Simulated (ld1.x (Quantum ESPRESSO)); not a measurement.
# Nb (Z = 41): ultrasoft pseudisation with BLYP, scalar-relativistic reference atom.

ld1.x (Quantum ESPRESSO) 7.5 input, shortened:

```
&input
   title='Nb', zed=41., rel=1, dft='BLYP', iswitch=3,
   config='[Kr] 4d4 4f-2 5s1 5p0'
 /
 &inputp
   pseudotype=3, tm=.true., lloc=-2, rcloc=2.35,
   nlcc=.true., rcore=1.25
 /
8
5S  1  0   1.00   0.00  3.20  3.60  0.0
5S  1  0   0.00   0.40  3.20  3.60  0.0
4P  2  1   6.00   0.00  2.10  2.55  0.0
5P  3  1   0.00   0.00  2.10  2.55  0.0
4D  3  2   4.00   0.00  1.55  1.70  0.0
4D  3  2   0.00   2.15  1.55  1.70  0.0
4F  4  3  -2.00   0.05  2.55  3.35  0.0
4F  4  3  -2.00   2.50  2.55  3.35  0.0
 &test
   configts(1)='4p6 4d4 5s1 5p0'
 /
```

All-electron outer shells of the reference configuration (BLYP, scalar-relativistic, ld1.x):

| shell | level (eV) | outermost node (bohr) | outermost maximum (bohr) |
| --- | --- | --- | --- |
| 3d | -196.21 | – | 0.33 |
| 4s | -58.28 | 0.53 | 1.02 |
| 4p | -34.37 | 0.54 | 1.12 |
| 5s | -3.93 | 1.40 | 3.08 |
| 4d | -2.92 | 0.55 | 1.51 |
| 5p | -1.06 | 1.63 | 4.31 |

Problem. Does the generator finish with these settings?

Solution. Yes, a potential is produced.

Problem. Is the overlap operator S = 1 + Σ q|β⟩⟨β| positive definite (Bessel basis up to 400 Ry)?

Solution. Yes: its lowest eigenvalue is 0.04 (p channel).

Its largest configuration-test error is -879 meV (4p6 4d3 5s1 5p1). 1 of 7 tests not solved or not reliable. Not counted: 4p6 4d2 5s0 5p0 (solver errors, printed error -589 eV).

A Bessel basis up to 400 Ry misses an occupied level by 0.75 Ry, so cutoffs and ghosts were not judged.

Time and hardware: the run behind this took 2.7 s of wall time on one thread (processor not recorded).
